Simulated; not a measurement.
Reaction (redistribution): `Cl[SiH2]N[SiH2]Cl` + `C[CH2][Al]([OH])[Cl]` → `[OH][Al]([Cl])[SiH2]Cl` + `CCN[SiH2]Cl`

Calculated with an electronic-structure code (gas phase, PBE0-D4/def2-TZVP geometries, no zero-point term in ΔE). CCSD(T)/CBS is the MP2 limit (def2-TZVPP, def2-QZVPP) plus CCSD(T) − MP2 in def2-TZVPP, frozen cores. Functionals use def2-TZVPP. B3LYP here is the variant with VWN-RPA as its local correlation; programs differ in this. HSE06 is defined as in plane-wave codes. One conformer a species, not always the lowest.

`Cl[SiH2]N[SiH2]Cl`:

```xyz
10

Cl   -2.213   -1.841   -0.983
Si   -0.694   -1.340    0.314
N    -0.408    0.350    0.355
Si    0.840    1.215   -0.441
Cl    2.396    1.680    0.825
H    -1.120   -1.823    1.645
H     0.537   -1.997   -0.173
H    -1.048    0.899    0.914
H     0.327    2.506   -0.947
H     1.383    0.350   -1.509
```

`C[CH2][Al]([OH])[Cl]`:

```xyz
11

C    -0.394   -1.525   -0.606
C     0.327   -0.182   -0.702
Al    0.054    1.042    0.780
O     0.796    2.560    0.778
Cl   -1.162    0.529    2.422
H    -1.478   -1.399   -0.543
H    -0.092   -2.085    0.282
H    -0.189   -2.155   -1.476
H     0.036    0.349   -1.616
H     1.409   -0.330   -0.801
H     0.693    3.198    1.483
```

`[OH][Al]([Cl])[SiH2]Cl`:

Cartesian coordinates in Å:
```
O -1.780 -1.181 0.745
Al -0.332 -0.330 0.880
Cl 0.575 -0.063 2.750
Si 0.652 0.564 -1.166
Cl 2.402 1.559 -0.698
H -2.257 -1.576 1.473
H -0.249 1.533 -1.844
H 0.989 -0.506 -2.141
```

`CCN[SiH2]Cl`:

Z-matrix (Å, degrees):
```
C
C 1 1.519
H 1 1.092 2 110.9
H 1 1.094 2 110.8 3 -119.8
H 1 1.093 2 110.8 3 120.6
N 2 1.453 1 113.9 3 59.8
H 2 1.095 1 109.7 3 -61.0
H 2 1.096 1 109.9 3 -177.3
Si 6 1.696 2 124.5 1 -95.7
H 6 1.009 2 113.5 1 61.1
Cl 9 2.077 6 115.2 2 70.6
H 9 1.479 6 108.2 2 -170.8
H 9 1.480 6 108.8 2 -46.7
```

CCSD(T)/CBS gives +127.0 kJ/mol.

**Question.** Another level gave +106.6 kJ/mol. Which?
A. LDA (SPW92)/def2-TZVPP
B. MP2/def2-TZVPP
C. B3LYP/def2-TZVPP
D. HSE06-D4/def2-TZVPP

**Answer.** A. LDA (SPW92) 106.6, HSE06-D4 112.3, B3LYP 120.4, MP2/def2-TZVPP 136.9 kJ/mol.

Largest T1 diagnostic among the species: 0.011.

From PBE to PBE0 (25 % exact exchange), in def2-TZVPP and without D4, ΔE moves by +6.3 kJ/mol. Leaving LDA and LC-ωPBE aside and taking each functional with its dispersion term where it has one, the values, not all of them listed here, spread over 25.8 kJ/mol, from revPBE-D4 to ωB97M-V.

CCSD(T)/CBS has its own doubt, a few kJ/mol and more with outer-core shells, so smaller differences from it don't rank the levels.

Wall times of runs on species here (8 to 13 atoms): revPBE-D4/def2-TZVPP single point (4 runs), 1.6 to 2.4 s each; LC-wPBE/def2-TZVPP single point (2 runs), 2.1 to 3 s each; B97M-V/def2-TZVPP single point (4 runs), 6 to 10 s each; wB97M-V/def2-TZVPP single point (4 runs), 9 to 14 s each; PBE0-D4/def2-TZVP relaxation (4 runs), 33 to 95 s each; PBE0-D4/def2-TZVP vibrational analysis (4 runs), 95 s to 3 min each. They ran on 4 threads of Arm Neoverse V2 or Intel Xeon at 2.8 GHz (where recorded). Some hosts were shared, and the program was a development build.
